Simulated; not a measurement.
The numbers below are computed, except where a source is named.
Species: Cl. Configuration: [Ne] 3s2 3p5.

Code: a radial shooting solver on a logarithmic mesh with Libxc functionals. Model: Dirac Kohn-Sham, PBEsol, spin-unpolarised, spherical densities, point nucleus; open shells are shared between the two j in proportion to 2j + 1.

Energy parts (eV):
total: -12537.437
kinetic: 12600.467
electron-nucleus: -29928.649
Hartree: 5535.401
exchange-correlation: -744.655

Orbitals (lengths in bohr, moments of r in powers of bohr; <r^-3> diverges for s and p1/2; r(90%) holds 90 % of the orbital's charge):
orbital     occ.  eigenvalue (eV)  <r^-3>      <r>  r(90%)
1s1/2          2        -2746.531       -  0.09106   0.163
2s1/2          2        -252.1577       -   0.4447   0.696
2p1/2          2        -192.5143       -   0.4057   0.674
2p3/2          4        -190.8208   101.2   0.4080   0.678
3s1/2          2         -20.6170       -    1.537    2.34
3p1/2    1.66667          -8.6440       -    1.836    2.92
3p3/2    3.33333          -8.5196   7.491    1.847    2.93

The highest occupied level is 3p3/2 at -8.520 eV. The density falls to 0.001 e/bohr^3 at r = 3.90 bohr. For comparison, the ionisation energy in NIST's Atomic Spectra Database is 12.968 eV (measured). In exact Kohn-Sham theory the highest level is minus the ionisation energy, but local and semilocal functionals leave it too shallow, through self-interaction and a potential that decays too fast; potentials with the right tail come closer.

Beside tabulated values, note that spin-unpolarised runs miss the spin-polarisation part of the exchange energy of open shells.

The calculation behind this took 0.11 s (wall time) on one thread of Intel Xeon Platinum 8375C. The host was shared, so the time is rough.
